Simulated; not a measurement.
Results of a calculation; reference values are marked as such.
Neutral oganesson, configuration [Rn] 5f14 6d9 7s2 7p6 7d1 (a chosen configuration; the ground configuration is not known). Level of theory: Dirac Kohn-Sham, exchange-only PBE, spin-unpolarised, spherical densities, point nucleus; open shells are shared between the two j in proportion to 2j + 1 (a radial shooting solver on a logarithmic mesh with Libxc functionals).

Radial electron density D(r) = 4 pi r^2 rho(r):

r (bohr),D(r) (e/bohr)
0.001045,120.7
0.001485,154.9
0.002129,191.0
0.003051,220.8
0.004339,233.9
0.006219,224.2
0.008913,198.6
0.01267,185.8
0.01817,209.8
0.02604,240.8
0.03702,222.2
0.05307,204.8
0.07606,246.3
0.1082,211.8
0.155,181.5
0.2222,184.7
0.3159,97.22
0.4528,86.51
0.6491,57.76
0.9229,29.64
1.323,15.37
1.896,7.114
2.696,2.911
3.864,0.8068
5.539,0.1931
7.876,0.09366
11.29,0.04801
16.18,0.01570
23.01,0.002426

D(r) has 5 maxima, at r = 0.00448, 0.0275, 0.0817, 0.192, 0.442 bohr, and minima at 0.0123, 0.0490, 0.141, 0.377 bohr, inside which lie 2.37, 10.40, 30.21, 63.91 electrons.

Run time: the calculation behind this took 0.3 s (wall time) on one thread (processor not recorded).
